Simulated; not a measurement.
All-electron atom: Rg+ in [Rn] 5f14 7s(up 0.5, down 0.5) 6d(up 5, down 4) (fractional occupations, a model configuration). Calculated with a radial shooting solver on a logarithmic mesh with Libxc functionals: scalar-relativistic Kohn-Sham, SCAN, spin-polarised, spherical densities, finite nucleus; meta-GGA in the generalised Kohn-Sham scheme; Fermi nuclear charge, rms radius 6.05 fm (estimated from 0.836 A^(1/3) + 0.57 fm).

Normalised radial functions P(r) = r R(r), r in bohr:

| r | 6p up | 7s up |
|---|---|---|
| 0.001141 | 0.0070 | 0.0552 |
| 0.001558 | 0.0111 | 0.0620 |
| 0.002112 | 0.0175 | 0.0673 |
| 0.002885 | 0.0276 | 0.0700 |
| 0.00391 | 0.0425 | 0.0678 |
| 0.005341 | 0.0651 | 0.0579 |
| 0.007297 | 0.0968 | 0.0374 |
| 0.00989 | 0.1367 | 0.0057 |
| 0.01351 | 0.1827 | -0.0365 |
| 0.01846 | 0.2199 | -0.0783 |
| 0.02502 | 0.2217 | -0.0987 |
| 0.03417 | 0.1519 | -0.0733 |
| 0.04669 | -0.0107 | 0.0094 |
| 0.06327 | -0.2110 | 0.1071 |
| 0.08644 | -0.3049 | 0.1289 |
| 0.1172 | -0.1227 | 0.0056 |
| 0.16 | 0.2673 | -0.1652 |
| 0.2187 | 0.4001 | -0.1251 |
| 0.2963 | -0.0389 | 0.1405 |
| 0.4048 | -0.5711 | 0.2413 |
| 0.5531 | -0.3233 | -0.0853 |
| 0.7496 | 0.5397 | -0.3799 |
| 1.024 | 1.0916 | -0.1620 |
| 1.399 | 0.9006 | 0.3902 |
| 1.896 | 0.4332 | 0.7371 |
| 2.59 | 0.1232 | 0.6821 |
| 3.51 | 0.0204 | 0.3881 |
| 4.796 | 0.0014 | 0.1326 |
| 6.552 | 0.0000 | 0.0248 |

6p up: eigenvalue -67.245 eV, 4 radial nodes at r = 0.0459, 0.130, 0.291, 0.626 bohr, <r> = 1.20 bohr, 90 % of the charge inside 1.71 bohr. 7s up: eigenvalue -17.485 eV, 6 radial nodes at r = 0.0103, 0.0454, 0.118, 0.255, 0.519, 1.13 bohr, <r> = 2.40 bohr, 90 % of the charge inside 3.46 bohr.

Timing: the calculation behind this needed 0.44 s of wall time on one thread (processor not recorded).
